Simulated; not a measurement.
`CC[SiH]([SiH3])Cl` + `NC(F)O[SiH3]` → `NC(F)[SiH3]` + `CC[SiH](Cl)O[SiH3]`  (redistribution)

Isolated molecules relaxed with PBE0-D4/def2-TZVP; ΔE leaves out vibrations. CCSD(T)/CBS is the MP2 limit (def2-TZVPP, def2-QZVPP) plus CCSD(T) − MP2 in def2-TZVPP, frozen cores. Functionals use def2-TZVPP. B3LYP here is the variant with VWN-RPA as its local correlation; programs differ in this. Each species was taken in one conformer, which may not be the lowest.

```csv
level,ΔE (kJ/mol)
PBE,-114.8
PBE0,-119.9
B3LYP,-136.2
HF/def2-TZVPP,-145.3
CCSD(T)/def2-TZVPP,-135.3
HF/def2-QZVPP,-148.0
SCS-MP2/def2-QZVPP,-149.8
CCSD/CBS(def2),-143.5
```

**Question.** What does CCSD(T)/CBS give? (An estimate is asked.)

**Answer.** The program gave: -140.8 kJ/mol. The listed levels differ from it by 26.0, 20.9, 4.6, -4.5, 5.5, -7.2, -9.0, -2.7 kJ/mol.

Largest T1 diagnostic among the species: 0.012.

From PBE to PBE0 (25 % exact exchange), in def2-TZVPP and without D4, ΔE moves by −5.1 kJ/mol. The D4 term adds −3.0 kJ/mol with B3LYP and −1.7 kJ/mol with PBE0; it sums over pairs of atoms, weighted by their polarisabilities, and B3LYP, whose exchange is more repulsive, gets the larger term.

CCSD(T)/CBS has its own doubt, a few kJ/mol and more with outer-core shells, so smaller differences from it don't rank the levels.

Wall-clock times of runs on species here: PBE0-D4/def2-TZVP vibrational analysis (3 runs), 1.9 to 5.3 min each. They ran on 2 to 4 threads of Arm Neoverse V1 (where recorded), plus one NVIDIA H100 GPU for one of the runs. Some shared hosts and GPUs; development build.
